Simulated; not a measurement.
Reactions of `BNCOC`.

Computed with an electronic-structure code on PBE0-D4/def2-TZVP structures; ΔE is electronic, products minus reactants. CCSD(T)/CBS adds triple-zeta CCSD(T) − MP2 to the extrapolated MP2 energy (def2 sets, frozen cores). This one scheme is used for every species. DFT in def2-TZVPP. No spin–orbit coupling; open shells (•) take unrestricted orbitals. def2 core potentials past Kr. For I outer-core shells are correlated without core-valence functions, which leaves a few kJ/mol of doubt a bond. One conformer a species, not always the lowest.

| reaction | ωB97M-V (kcal/mol) | CCSD/CBS(def2) (kcal/mol) |
| --- | --- | --- |
| `BNCOC` + `CC(=N)N` → `BCC(=N)N` + `COCN` | 33.9 | 33.9 |
| `BNCOC` + `COCN` → `BOCN` + `CNCOC` | -4.2 | -4.4 |
| `BNCOC` → `[CH2]OC`• + `B[NH]`• | 100.1 | 100.3 |
| `BNCOC` + `C[SiH2]C` → `C[SiH](C)C` + `BNCO` | -21.7 | -21.9 |
| `BNCOC` + `C=C=N` → `BN=C=C` + `COCN` | 5.5 | 5.5 |
| `BNCOC` + H₂O → `BNCO` + CH₃OH | 2.0 | 2.5 |
| `BNCOC` → `BNC(C)O` | -15.8 | -16.2 |
| `BNCOC` → `CBOCN` | -20.4 | -20.6 |
| `BNCOC` + HI → `COCI` + `BN` | -3.0 | -3.6 |
| `BNCOC` + `C[SiH](O)F` → `B[SiH](O)F` + `CNCOC` | 63.4 | 61.8 |

Q: Give the CCSD(T)/CBS values in the same order. (Estimate.)

A: Computed: 34.0, -4.5, 102.2, -22.1, 5.2, 2.8, -16.5, -20.5, -4.6, 62.1 kcal/mol.

Largest T1 diagnostic: 0.030, for `B[NH]`•, so its coupled-cluster energy is less sure.

Wall-clock times of runs on species here (2 to 14 atoms): PBE0-D4/def2-TZVPP single point (22 runs), 0.2 to 4.7 s each; PBE0-D4/def2-TZVP vibrational analysis (17 runs), 0.8 s to 4.1 min each. They ran on 2 to 4 threads of various AMD EPYC and Arm Neoverse processors (where recorded). Some hosts were shared with other jobs. The program was a development build.
